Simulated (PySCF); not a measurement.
**Converging MgAt in the basis (r²SCAN)**

PySCF, UKS reference; doublet, unpaired electrons σ ↑; De to Mg + At without counterpoise correction.

| basis | relativity | functions | Re (Å) | ωe (cm⁻¹) | De (eV) | μ (D) |
| --- | --- | --- | --- | --- | --- | --- |
| cc-pVDZ/cc-pVDZ-PP | scalar-relativistic core potentials | 41 | 2.690 | 285 | 2.23 | -3.04 |
| def2-SVP | scalar-relativistic core potentials | 44 | 2.705 | 280 | 2.24 | -3.04 |
| aug-cc-pVDZ/aug-cc-pVDZ-PP | scalar-relativistic core potentials | 59 | 2.693 | 282 | 2.25 | -3.15 |

Q: How does each smaller set differ from the one with most functions, aug-cc-pVDZ/aug-cc-pVDZ-PP?

A: cc-pVDZ/cc-pVDZ-PP: -0.3 pm, +1.1 % in ωe, -0.02 eV in De; def2-SVP: +1.2 pm, -0.7 % in ωe, -0.01 eV in De. All at r²SCAN; the set with most functions is neither the basis-set limit nor always the best.

A positive dipole means Mg(−)At(+). These are scalar-relativistic numbers at best; spin–orbit coupling would shift them, the dissociation energy most. The state is the lowest determinant that a PBE0 search found; another state may lie lower at other levels.
